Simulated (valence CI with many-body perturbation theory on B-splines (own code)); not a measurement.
Questions on Th⁹⁺

Level of theory: relativistic CI+MBPT: three valence electrons over a frozen Dirac-Fock core [Xe] 4f14 5d10, a basis of 7 s, 7 p, 7 d, 7 f, 4 g, 2 h functions for each j, with the one-electron correlation potential Σ1, the two-electron term Σ2, the three-electron term Σ3, Breit, model QED; selected CI, second order for the rest, scaled by the run's own slope (own B-spline code, finite nucleus).

No measured spectrum was set against this ion. As an estimate, levels hold to about 250 cm⁻¹ or 0.2 % of their energy and the worst to 1 %, as in measured heavy ions of charge 2 to 7; those with d or f electrons hold less well.

Levels are named by their leading jj configuration (3d3/2^4 stands for four electrons in 3d with j = 3/2), which in mixed levels can hold well under half, so a name can repeat and another be missing.

Rates and lifetimes use the calculated energies. Strong lines usually hold to 10 to 20 %, long lifetimes can be off by a factor of two.

Task: What is the ground level?

Result: (6s^2 6p1/2) J=1/2, composition 99 % 6s2 6p 2P°, g = 0.665.

Task: Where does the other parity begin?

Result: At (6s 6p1/2^2) J=1/2, 151450 cm⁻¹.

Task: Name the longest-lived excited levels whose lifetime is computed, and their main decay.

Result: (5f7/2 6s^2) J=7/2 at 179000 cm⁻¹ lives 1.39 ms, mostly by E2 to (6s^2 6p3/2) J=3/2; (5f7/2 6s 6p3/2) J=11/2 at 397720 cm⁻¹ lives 184 μs, mostly by M1 to (5f7/2 6s 6p1/2) J=9/2; (6s^2 6p3/2) J=3/2 at 87578 cm⁻¹ lives 149 μs, mostly by M1 to (6s^2 6p1/2) J=1/2.

Task: Among levels below 422390 cm⁻¹, which E1 lines absorb most strongly from the ground level?

Result: to (6s^2 6d3/2) J=3/2 at 32.30 nm, f = 0.770; to (6s 6p1/2 6p3/2) J=1/2 at 38.99 nm, f = 0.642; to (5f5/2 6s 6p1/2) J=3/2 at 30.79 nm, f = 0.641.

Task: What is the ionisation energy?

Result: 133.99 eV; NIST lists 133 ± 2.2 eV (theoretical).

Run time: the run behind this took 85 s on one thread of Arm Neoverse V2. The host was shared with other jobs, which can slow a run.
